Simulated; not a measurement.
def2 core potentials replace the inner electrons of Sn.

Cartesian coordinates (Å):
```xyz
26

Sn     0.1373    -0.5990    -0.4369
Sn    -0.0272    -3.0925    -3.3217
Sn    -2.7050    -0.4064    -2.9874
Sn    -2.5806    -3.2867    -0.5040
S      1.5390    -1.8540    -1.9632
S     -1.2889     0.9765    -1.6083
S     -1.1579    -2.0568     1.0072
S     -4.1338    -1.8497    -1.6747
S     -1.3114    -4.6768    -2.0228
S     -1.4421    -1.6413    -4.6399
H      0.8937    -4.0076    -4.4286
H     -3.7386     0.6389    -3.8536
H     -3.5235    -4.3457     0.4450
C      1.3794     0.5754     0.8547
C      0.5547     1.3556     1.8715
C      1.3999     2.1941     2.8306
C      2.1851     3.3127     2.1627
H      2.0783    -0.1260     1.3386
H      1.9661     1.2295     0.1912
H     -0.1571     2.0165     1.3453
H     -0.0629     0.6554     2.4590
H      0.7283     2.6242     3.5927
H      2.0900     1.5285     3.3790
H      2.7262     3.9177     2.9056
H      2.9334     2.9272     1.4527
H      1.5175     3.9899     1.6054
```
Charge 0, spin multiplicity 1.

Problem. What is the computed HOMO–LUMO gap, HOMO, LUMO, total energy and dipole moment (CAM-B3LYP-D3(BJ)/def2-SVP // PBE0-D3(BJ)/def2-SVP)?

Solution. 
```yaml
HOMO–LUMO gap: 7.75 eV
HOMO: -8.56 eV
LUMO: -0.81 eV
total_energy: -92665.37 eV
dipole_moment: 1.88 D
```
